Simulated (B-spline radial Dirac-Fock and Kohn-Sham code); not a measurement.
**Magnetic form factor of the 6d shell of Sg⁺**

System: the Sg⁺ ion, configuration [Rn] 5f14 6d3 7s2 (predicted ground configuration).

Level of theory: configuration-average Dirac-Fock orbitals; an atomic code on a B-spline grid. ⟨j_K⟩ is the integral of the 6d radial density with the spherical Bessel function j_K(4πsr), s = sin θ/λ.

| s (Å⁻¹) | ⟨j0⟩ | ⟨j2⟩ | ⟨j4⟩ |
| --- | --- | --- | --- |
| 0 | 1.0000 | 0.0000 | 0.0000 |
| 0.05 | 0.9072 | 0.0363 | 0.0006 |
| 0.1 | 0.6784 | 0.1178 | 0.0076 |
| 0.15 | 0.4164 | 0.1916 | 0.0274 |
| 0.2 | 0.2014 | 0.2244 | 0.0570 |
| 0.25 | 0.0617 | 0.2150 | 0.0862 |
| 0.3 | -0.0108 | 0.1786 | 0.1066 |
| 0.35 | -0.0368 | 0.1324 | 0.1150 |
| 0.4 | -0.0366 | 0.0880 | 0.1123 |
| 0.45 | -0.0246 | 0.0515 | 0.1017 |
| 0.5 | -0.0098 | 0.0248 | 0.0866 |
| 0.6 | 0.0126 | -0.0025 | 0.0532 |
| 0.7 | 0.0202 | -0.0072 | 0.0259 |
| 0.8 | 0.0175 | -0.0025 | 0.0086 |
| 0.9 | 0.0110 | 0.0038 | 0.0002 |
| 1 | 0.0046 | 0.0082 | -0.0022 |
| 1.1 | 0.0002 | 0.0099 | -0.0012 |
| 1.2 | -0.0019 | 0.0095 | 0.0010 |
| 1.4 | -0.0015 | 0.0055 | 0.0050 |
| 1.6 | 0.0011 | 0.0015 | 0.0060 |

Radial moments of the shell: ⟨r²⟩ = 5.294, ⟨r⁴⟩ = 48.94, ⟨r⁶⟩ = 742.9 in powers of bohr.

Values without a named source are computed, but for edge energies of neutral atoms, which are taken from tables.
